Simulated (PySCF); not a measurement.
These are PBE-D3(BJ)/def2-TZVP // B3LYP-D3(BJ)/def2-TZVP (PySCF) values and carry that method's errors. All species are isolated molecules in the gas phase. One relaxed conformer stands for a flexible species; it need not be the lowest. 

Reference species (SMILES): `C(N)BN` (neutral, multiplicity 1).

```json
{
 "HOMO–LUMO gap": "4.57 eV",
 "LUMO": "-0.41 eV"
}
```

Changed species: `NCNB`.

Question: What does the change do to the HOMO–LUMO gap and LUMO?

Answer: the HOMO–LUMO gap rises by 0.51 eV, to 5.08 eV; the LUMO decreases by 0.34 eV, to -0.75 eV.
